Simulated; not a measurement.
Reactions of CH8AlClSi2, SMILES `C[SiH2][SiH]([AlH2])Cl`.

Gas-phase electronic energies from the program, PBE0-D4/def2-TZVP geometries. CBS: MP2 limit from def2 TZ/QZ plus the TZ coupled-cluster correction, frozen cores. This one scheme is used for every species. Elements past krypton have def2 core potentials. For Te outer-core shells are correlated without core-valence functions, which leaves a few kJ/mol of doubt a bond. One conformer a species, not always the lowest. Close contacts that the SMILES don't draw, and that count in the energies: H···Al 1.95 Å in `CB[NH][AlH2]`.

(1) Order these by ΔE at CCSD(T)/CBS, lowest first. (An estimate is asked.)
A. `C[SiH2][SiH]([AlH2])Cl` + HCl → `C[SiH2][SiH](Cl)Cl` + `[AlH3]`
B. `C[SiH2][SiH]([AlH2])Cl` + `CB[TeH]` → `CB[Te][AlH2]` + `C[SiH2][SiH2]Cl`
C. `C[SiH2][SiH]([AlH2])Cl` + `[SiH3]C1CC1` → `C[SiH2]C1CC1` + `[AlH2][SiH]([SiH3])Cl`
D. `C[SiH2][SiH]([AlH2])Cl` + H₂ → `C[SiH2][SiH2][AlH2]` + HCl
E. `C[SiH2][SiH]([AlH2])Cl` + H₂ → `[AlH2][SiH]([SiH3])Cl` + CH₄
F. `C[SiH2][SiH]([AlH2])Cl` + `CB[NH][AlH2]` → `C[SiH2]B[NH][AlH2]` + `C[SiH]([AlH2])Cl`
G. `C[SiH2][SiH]([AlH2])Cl` + `C#CSS` → `[AlH2][SiH2]Cl` + `C#CSS[SiH2]C`
H. `C[SiH2][SiH]([AlH2])Cl` + CH₄ → `C[SiH]([AlH2])Cl` + `C[SiH3]`

Largest T1 diagnostic: 0.014, for `C#CSS`.

Answers

(1) B (-104.6 kJ/mol), A (-90.8 kJ/mol), G (-57.9 kJ/mol), E (-28.1 kJ/mol), C (-3.5 kJ/mol), H (+11.2 kJ/mol), F (+34.0 kJ/mol), D (+66.6 kJ/mol).

Wall-clock times of runs on species here (2 to 15 atoms): PBE0-D4/def2-TZVP relaxation (20 runs), 0.15 s to 3.1 min each on 2 to 4 threads, plus one NVIDIA H100 GPU for one of the runs; PBE0-D4/def2-TZVP vibrational analysis (15 runs), 0.15 s to 7.8 min each on 2 to 4 threads. They ran on various AMD EPYC, Arm Neoverse and Intel Xeon processors (where recorded). Some hosts and some GPUs were shared with other jobs. The program was a development build.
